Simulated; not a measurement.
`Cl[CH2][ZnH]` + H₂ → `[CH3][ZnH]` + HCl at 700 K and 1 bar (hydrogenolysis of a C–Cl bond).

Computed with an electronic-structure code on PBE0-D4/def2-TZVP structures; ΔE is electronic, products minus reactants. CCSD(T)/CBS adds triple-zeta CCSD(T) − MP2 to the extrapolated MP2 energy (def2 sets, frozen cores). This one scheme is used for every species. Scalar relativity is left out up to krypton.

| species | CCSD(T)/CBS energy (Eh) | H − E (kJ/mol) | S (J/(mol·K)) |
| --- | --- | --- | --- |
| `Cl[CH2][ZnH]` | -2277.98947 | 136.8 | 370.8 |
| H₂ | -1.17544 | 46.8 | 155.3 |
| `[CH3][ZnH]` | -1818.81862 | 151.0 | 315.8 |
| HCl | -460.38127 | 38.4 | 211.8 |

H − E and S are ideal-gas, rigid-rotor, harmonic terms from PBE0-D4/def2-TZVP. The MP2-based limit puts H₂ 0.8 mEh under its directly extrapolated value; such offsets cancel only in part. 1 Eh = 2625.50 kJ/mol, R = 8.31446 J/(mol·K).

**Question.** By hand: ΔE, ΔH, ΔS and ΔG.

**Answer.** ΔE = (-1818.81862) + (-460.38127) − (-2277.98947) − (-1.17544) = -0.03498 Eh = -91.8 kJ/mol. Δ(H − E) = 151.0 + 38.4 − 136.8 − 46.8 = 5.8, so ΔH = -86.0 kJ/mol. ΔS = 315.8 + 211.8 − 370.8 − 155.3 = 1.5 J/(mol·K). ΔG = -86.0 − 700 × (1.5)/1000 = -87.0 kJ/mol.

**Question.** By hand: the equilibrium constant, and the temperature at which ΔG would vanish if ΔH and ΔS stayed fixed.

**Answer.** log₁₀ K = −ΔG/(RT ln 10) = 6.5. ΔH and −TΔS have one sign here, so there is no such temperature. One of them is within its doubt of zero, so this could turn.

The number of gas molecules stays the same, so ΔS is small and ΔH decides. A doubt of 5 kJ/mol in ΔE shifts log₁₀ K by 0.4 here. These are equilibria of isolated gas molecules and say nothing of rates. Largest T1 diagnostic: 0.014 (customary marks: 0.02 for closed shells, 0.045 for open ones).

Wall-clock times of runs on species here (2 to 6 atoms): PBE0-D4/def2-TZVP relaxation (4 runs), 0.15 to 14 s each; PBE0-D4/def2-TZVP vibrational analysis (4 runs), 0.15 to 59 s each. They ran on 2 to 4 threads of Arm Neoverse V2 (where recorded). Some hosts were shared, so the times are rough. The program was a development build.
